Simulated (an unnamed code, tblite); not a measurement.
Removing and adding an electron: `Sc1ccc(C#Cc2ccc(C#Cc3ccccc3)cc2)cc1`. Charge 0, multiplicity 1. Geometry: r2SCAN-D4/def2-SVP. The unnamed code, gas phase; energy differences of separate SCF runs; the oxidised species was run as a doublet alone; the reduced species was run as a doublet alone.

| atom | x (Å) | y (Å) | z (Å) |
| --- | --- | --- | --- |
| S1 | -6.544 | 1.612 | 7.094 |
| C2 | -5.412 | 1.326 | 5.769 |
| C3 | -5.722 | 1.585 | 4.423 |
| C4 | -4.784 | 1.338 | 3.424 |
| C5 | -3.507 | 0.825 | 3.736 |
| C6 | -2.547 | 0.579 | 2.715 |
| C7 | -1.716 | 0.378 | 1.837 |
| C8 | -0.750 | 0.147 | 0.818 |
| C9 | -0.648 | -1.113 | 0.187 |
| C10 | 0.297 | -1.336 | -0.807 |
| C11 | 1.178 | -0.308 | -1.210 |
| C12 | 2.146 | -0.535 | -2.228 |
| C13 | 2.979 | -0.729 | -3.104 |
| C14 | 3.950 | -0.954 | -4.123 |
| C15 | 3.639 | -0.706 | -5.478 |
| C16 | 4.593 | -0.927 | -6.471 |
| C17 | 5.867 | -1.398 | -6.136 |
| C18 | 6.184 | -1.647 | -4.796 |
| C19 | 5.238 | -1.429 | -3.796 |
| C20 | 1.076 | 0.953 | -0.579 |
| C21 | 0.131 | 1.175 | 0.415 |
| C22 | -3.208 | 0.566 | 5.092 |
| C23 | -4.143 | 0.813 | 6.091 |
| H24 | -7.557 | 2.082 | 6.335 |
| H25 | -6.704 | 1.983 | 4.151 |
| H26 | -5.036 | 1.544 | 2.381 |
| H27 | -1.325 | -1.916 | 0.491 |
| H28 | 0.367 | -2.315 | -1.288 |
| H29 | 2.643 | -0.338 | -5.736 |
| H30 | 4.339 | -0.730 | -7.517 |
| H31 | 6.612 | -1.570 | -6.918 |
| H32 | 7.179 | -2.015 | -4.529 |
| H33 | 5.482 | -1.623 | -2.748 |
| H34 | 1.753 | 1.755 | -0.883 |
| H35 | 0.061 | 2.154 | 0.897 |
| H36 | -2.224 | 0.169 | 5.354 |
| H37 | -3.887 | 0.606 | 7.135 |

The xTB rows come from tblite. B3LYP takes the VWN-RPA correlation. Single mean-field runs in def2-TZVP are fitted with def2-universal-jkfit. HOMO above LUMO, or a gap near zero within one spin, warns that the state may not be the lowest or that an electron is smeared out.

| level | −HOMO (eV) | vertical IE (eV) | −LUMO (eV) | vertical EA (eV) | HOMO–LUMO gap (eV) | IE − EA (eV) | remarks |
| --- | --- | --- | --- | --- | --- | --- | --- |
| GFN1-xTB | 10.81 | 12.63 | 7.97 | 6.17 | 2.85 | 6.47 | – |
| GFN2-xTB | 10.04 | 11.76 | 7.05 | 5.29 | 2.99 | 6.47 | – |
| PBE-D4/def2-TZVP | 5.30 | 7.05 | 2.29 | 0.61 | 3.01 | 6.44 | HOMO above zero (-1 doublet), gap within one spin near zero (+1 doublet), gap within one spin near zero (-1 doublet) |
| B3LYP-D4/def2-TZVP | 6.02 | 7.41 | 1.67 | 0.40 | 4.35 | 7.01 | HOMO above zero (-1 doublet) |
| PBE0-D4/def2-TZVP | 6.23 | 7.49 | 1.55 | 0.37 | 4.69 | 7.12 | HOMO above zero (-1 doublet) |

Relaxing the oxidised species (r2SCAN-D4/def2-SVP) changes its energy by -0.63 eV at PBE-D4/def2-TZVP, so the adiabatic ionisation energy to this nearest minimum is 6.42 eV. At PBE0-D4/def2-TZVP it is 6.74 eV.     A HOMO above zero means that the electron is unbound at that level or that self-interaction error raises the level; the energy of removing that electron tells which. Raw xTB energy differences between charge states are shifted by several eV; the methods need an empirical correction for them. Sets without diffuse functions give affinities that are too small.

Wall-clock times with 37 atoms in the input: B3LYP-D4/def2-TZVP single point in the unnamed code (3 runs), 12 to 25 s each on one NVIDIA H100 GPU, with 2 threads; PBE-D4/def2-TZVP single point in the unnamed code (4 runs), 11 to 24 s each on one NVIDIA H100 GPU, with 2 threads; PBE0-D4/def2-TZVP single point in the unnamed code (3 runs), 15 to 37 s each on one NVIDIA H100 GPU, with 2 threads. They ran on 2 threads of AMD EPYC 7R13, plus one NVIDIA H100 GPU. Each time covers all that its run computed. The hosts and some GPUs were shared, and the unnamed code was a development build.
